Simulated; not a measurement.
Reactions of CH$_{5}$ClSiTe (`ClC[SiH2][TeH]`).

Computed with an electronic-structure code on PBE0-D4/def2-TZVP structures; ΔE is electronic, products minus reactants. CCSD(T)/CBS adds triple-zeta CCSD(T) − MP2 to the extrapolated MP2 energy (def2 sets, frozen cores). This one scheme is used for every species. Functionals use def2-TZVPP. def2 core potentials past Kr. For Te outer-core shells are correlated without core-valence functions, which leaves a few kJ/mol of doubt a bond. Each species was taken in one conformer, which may not be the lowest.

```
                                                                         reaction  CCSD(T)/CBS(def2) (kcal/mol)
                                   `ClC[SiH2][TeH]` + H₂O → `OC[SiH2][TeH]` + HCl                             ?
                                    `ClC[SiH2][TeH]` + HCl → `ClC[SiH2]Cl` + H₂Te                          -7.7
`ClC[SiH2][TeH]` + `[SiH3][NH][AlH][Cl]` → `[SiH3][NH][AlH][TeH]` + `ClC[SiH2]Cl`                             ?
                                         `ClC[SiH2][TeH]` → `[SiH2]` + `ClC[TeH]`                          80.9
                                     `ClC[SiH2][TeH]` + H₂S → `S[SiH2]CCl` + H₂Te                           1.6
                                  `ClC[SiH2][TeH]` + H–F → `F[SiH2][TeH]` + `CCl`                             ?
                                `ClC[SiH2][TeH]` + `BC` → `[SiH3][TeH]` + `BCCCl`                           8.5
                                               `ClC[SiH2][TeH]` → `[SiH3][Te]CCl`                          10.1
                `ClC[SiH2][TeH]` + `OC[SiH2]Cl` → `OC[SiH2][TeH]` + `ClC[SiH2]Cl`                           1.6
                                     `ClC[SiH2][TeH]` + PH₃ → `P[SiH2]CCl` + H₂Te                          10.7
```

(1) Fill in the missing values. (Estimate.)

Largest T1 diagnostic: 0.014, for `[SiH2]`.

## Answers

(1) The program gave: `ClC[SiH2][TeH]` + H₂O → `OC[SiH2][TeH]` + HCl: +11.9 kcal/mol; `ClC[SiH2][TeH]` + `[SiH3][NH][AlH][Cl]` → `[SiH3][NH][AlH][TeH]` + `ClC[SiH2]Cl`: +3.0 kcal/mol; `ClC[SiH2][TeH]` + H–F → `F[SiH2][TeH]` + `CCl`: -31.0 kcal/mol.

Wall-clock times of runs on species here (2 to 10 atoms): PBE0-D4/def2-TZVPP single point (22 runs), 0.15 to 7.5 s each; PBE0-D4/def2-TZVP relaxation (22 runs), 0.6 to 67 s each; CCSD(T)/def2-TZVPP single point (22 runs), 0.25 s to 7 min each; PBE0-D4/def2-TZVP vibrational analysis (19 runs), 0.8 s to 4 min each. They ran on 2 to 4 threads of various Arm Neoverse and Intel Xeon processors (where recorded). Some hosts were shared, so the times are rough. The program was a development build.
